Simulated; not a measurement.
Results of a calculation; reference values are marked as such.
Electron density at the nucleus (e/bohr^3) across the periodic table, ions of charge +1 in their NIST ground configurations, period by period with the f blocks last; some elements are not shown. Level of theory: scalar-relativistic Kohn-Sham, r2SCAN, spin-polarised, spherical densities, finite nucleus; open shells are filled with parallel spins first (spin-orbit coupling, left out, can overturn this in heavy ions); meta-GGA in the generalised Kohn-Sham scheme; Fermi nuclear charge, rms radius of each element as measured or else 0.836 A^(1/3) + 0.57 fm (a radial shooting solver on a logarithmic mesh with Libxc functionals).

Li 13.9  Be 35.6  B 73.8  C 131  N 212  O 323  F 467  Ne 649
Mg 1.16e+03  Al 1.5e+03  Si 1.91e+03  P 2.39e+03  S 2.95e+03  Cl 3.6e+03  Ar 4.35e+03
K 5.21e+03  Ca 6.18e+03  Sc 7.29e+03  Ti 8.53e+03  V 9.93e+03  Cr 1.15e+04  Mn 1.32e+04  Fe 1.52e+04  Co 1.73e+04  Ni 1.98e+04  Cu 2.24e+04  Zn 2.53e+04  Ga 2.85e+04  Ge 3.21e+04  As 3.6e+04  Se 4.03e+04  Br 4.5e+04  Kr 5.01e+04
Rb 5.58e+04  Sr 6.19e+04  Zr 7.61e+04  Nb 8.4e+04  Mo 9.26e+04  Tc 1.02e+05  Ru 1.12e+05  Rh 1.24e+05  Pd 1.36e+05  Ag 1.49e+05  Cd 1.64e+05  In 1.79e+05  Sn 1.96e+05  Sb 2.15e+05  Te 2.35e+05  I 2.57e+05  Xe 2.81e+05
Cs 3.06e+05  Ba 3.34e+05  Lu 1.18e+06  Hf 1.28e+06  Ta 1.39e+06  W 1.52e+06  Re 1.65e+06  Os 1.79e+06  Ir 1.95e+06  Pt 2.12e+06  Au 2.3e+06  Hg 2.5e+06  Tl 2.72e+06  Pb 2.95e+06  Bi 3.21e+06  Po 3.49e+06  At 3.81e+06  Rn 4.09e+06
Fr 4.46e+06  Ra 4.85e+06  Lr 1.78e+07  Rf 1.95e+07  Db 2.14e+07  Sg 2.34e+07  Bh 2.57e+07  Hs 2.82e+07
La 3.65e+05  Ce 3.98e+05  Pr 4.33e+05  Nd 4.72e+05  Pm 5.14e+05  Sm 5.57e+05  Eu 6.05e+05  Gd 6.58e+05  Tb 7.2e+05  Dy 7.77e+05  Ho 8.47e+05  Er 9.19e+05  Tm 1e+06  Yb 1.08e+06
Ac 5.31e+06  Th 5.73e+06  Pa 6.3e+06  U 6.76e+06  Np 7.46e+06  Pu 8.02e+06  Am 8.75e+06  Cm 9.65e+06  Bk 1.05e+07  Cf 1.15e+07  Es 1.26e+07  Fm 1.37e+07  Md 1.5e+07  No 1.64e+07

Cost: 104 timed runs behind this needed 0.11 to 5.1 s of wall time each (median 0.29 s), on one thread (processor not recorded).
